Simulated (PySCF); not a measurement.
HF2O (SMILES F[OH+]F), charge +1, singlet, at a GFN2-xTB geometry. Base run: DF-PBE0/6-311++G** run with PySCF.

PySCF was given this input:
```python
from pyscf import gto, scf, dft
import numpy

mol = gto.M(
    atom='''
F    -0.021022    1.090998   -0.294972
O     0.159189    0.002840    0.494662
F    -0.050006   -1.095741   -0.273088
H    -0.634258    0.019968    1.155242
''',
    basis='6-311++g**',
    charge=1,
    spin=0,
    verbose=4,
)
print('smallest overlap eigenvalue', numpy.linalg.eigvalsh(mol.intor('int1e_ovlp'))[0])

mf = dft.RKS(mol)
mf.xc = 'pbe0'
mf = mf.density_fit(auxbasis='def2-universal-jkfit')
mf.kernel()
```

Each row names what was changed in the base input (with any setting that the change needs).

```json
[
 {"change": "base", "ΔE vs base (mEh)": "0.000", "basis functions": "73", "orbitals kept": "73", "SCF cycles": "9", "outcome": "converged"},
 {"change": "remove_linear_dep_ threshold = 1e-8", "ΔE vs base (mEh)": "0.000", "basis functions": "73", "orbitals kept": "73", "SCF cycles": "9", "outcome": "converged"},
 {"change": "remove_linear_dep_ threshold = 1e-2", "ΔE vs base (mEh)": "-", "basis functions": "73", "orbitals kept": "-", "SCF cycles": "50", "outcome": "not converged"},
 {"change": "cart = on", "ΔE vs base (mEh)": "___", "basis functions": "___", "orbitals kept": "___", "SCF cycles": "9", "outcome": "converged"},
 {"change": "uncontracted = on (with basis='unc-6-311++g**')", "ΔE vs base (mEh)": "___", "basis functions": "___", "orbitals kept": "___", "SCF cycles": "9", "outcome": "converged"},
 {"change": "remove_linear_dep_ threshold = 1e-5", "ΔE vs base (mEh)": "0.000", "basis functions": "73", "orbitals kept": "73", "SCF cycles": "9", "outcome": "converged"},
 {"change": "remove_linear_dep_ threshold = 1e-3", "ΔE vs base (mEh)": "-", "basis functions": "73", "orbitals kept": "-", "SCF cycles": "50", "outcome": "not converged"},
 {"change": "remove_linear_dep_ threshold = 1e-4", "ΔE vs base (mEh)": "0.000", "basis functions": "73", "orbitals kept": "73", "SCF cycles": "9", "outcome": "converged"},
 {"change": "remove_linear_dep_ threshold = 1e-6", "ΔE vs base (mEh)": "0.000", "basis functions": "73", "orbitals kept": "73", "SCF cycles": "9", "outcome": "converged"}
]
```

**Question.** What belongs in the gaps?

**Answer.** 
- cart = on, ΔE vs base (mEh): -2.271
- cart = on, basis functions: 76
- cart = on, orbitals kept: 76
- uncontracted = on (with basis='unc-6-311++g**'), ΔE vs base (mEh): -6.542
- uncontracted = on (with basis='unc-6-311++g**'), basis functions: 114
- uncontracted = on (with basis='unc-6-311++g**'), orbitals kept: 114
